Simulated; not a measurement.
Reactions of `CO[SiH](F)[GeH3]`.

Isolated molecules relaxed with PBE0-D4/def2-TZVP; ΔE leaves out vibrations. CBS: MP2 limit from def2 TZ/QZ plus the TZ coupled-cluster correction, frozen cores. This one scheme is used for every species. DFT in def2-TZVPP. Open shells (•) are unrestricted, without spin–orbit coupling. For Ge outer-core shells are correlated without core-valence functions, which leaves a few kJ/mol of doubt a bond. Scalar relativity is left out up to krypton. One conformer a species, not always the lowest.

| reaction | CCSD(T)/CBS(def2) (kJ/mol) |
| --- | --- |
| `CO[SiH](F)[GeH3]` + H₂S → `F[SiH](S)[GeH3]` + CH₃OH | 43 |
| `CO[SiH](F)[GeH3]` → `[F][GeH3]` + `CO[SiH]` | ? |
| `CO[SiH](F)[GeH3]` → `C[O]`• + `F[SiH][GeH3]`• | 516 |
| `CO[SiH](F)[GeH3]` + H–F → `F[SiH](F)[GeH3]` + CH₃OH | -32 |
| `CO[SiH](F)[GeH3]` + `OC(F)F` → `O[C](F)(F)[GeH3]` + `CO[SiH2]F` | 59 |
| `CO[SiH](F)[GeH3]` + NH₃ → `CO[SiH](N)F` + GeH₄ | ? |
| `CO[SiH](F)[GeH3]` → `CO[Si]F` + GeH₄ | 141 |
| `CO[SiH](F)[GeH3]` → `CO[SiH2]F` + `[GeH2]` | 176 |

(1) Fill in the missing values. (Best estimate.)

Largest T1 diagnostic: 0.019, for `C[O]`•.

Answers

(1) The calculation gave: `CO[SiH](F)[GeH3]` → `[F][GeH3]` + `CO[SiH]`: +291.1 kJ/mol; `CO[SiH](F)[GeH3]` + NH₃ → `CO[SiH](N)F` + GeH₄: -66.5 kJ/mol.

Wall times of runs on species here (2 to 12 atoms): PBE0-D4/def2-TZVPP single point (18 runs), 0.15 to 4.4 s each; PBE0-D4/def2-TZVP vibrational analysis (16 runs), 1.2 s to 4.3 min each. They ran on 2 to 4 threads of various AMD EPYC, Arm Neoverse and Intel Xeon processors (where recorded). Some hosts were shared, and the program was a development build.
